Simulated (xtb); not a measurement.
C6H13, charge +1, singlet, geometry from GFN2-xTB (a state made from the parent by changing its charge). Base run: GFN2-xTB (xtb).

Geometry (Å):
```xyz
19

C     -2.6855     0.3275     0.0749
C     -1.4079     0.3851    -0.6268
C     -0.4426    -0.6727    -0.6097
C      0.2017     0.2351     0.5038
C      1.6786     0.5206     0.2066
C      2.5168    -0.7461     0.3102
H     -2.7084    -0.4181     0.8667
H     -3.4189     0.0210    -0.6820
H     -3.0230     1.2943     0.4448
H     -1.2506     1.2111    -1.3132
H      0.2019    -0.7702    -1.4759
H     -0.7686    -1.6354    -0.2330
H      0.0510    -0.2645     1.4615
H     -0.2904     1.2237     0.6071
H      1.7876     0.9645    -0.7836
H      2.0340     1.2498     0.9369
H      2.2347    -1.4842    -0.4353
H      2.4227    -1.1931     1.2963
H      3.5622    -0.4951     0.1550
```
Charge +1, spin multiplicity 1.
All else is at xtb's defaults.
Base energy -18.99101 Eh.

The base run was repeated with changes; each row names its change, and settings that it needs were set with it.

```tsv
change	ΔE vs base (mEh)	HOMO-LUMO gap (eV)	SCF cycles
base	0.000	2.85	10
alpb = dmf	-80.372	3.25	10
acc = 0.0001	0.000	2.85	18
etemp = 1000	0.000	2.85	10
etemp = 5000	?	?	10
acc = 1000	0.000	2.85	7
```

### Question
Some entries are withheld; supply them.

### Answer

- etemp = 5000, ΔE vs base (mEh): -2.677
- etemp = 5000, HOMO-LUMO gap (eV): 3.15

ALPB and GBSA are two models with their own fitted parameters for each solvent, which aren't always the measured dielectric constant.
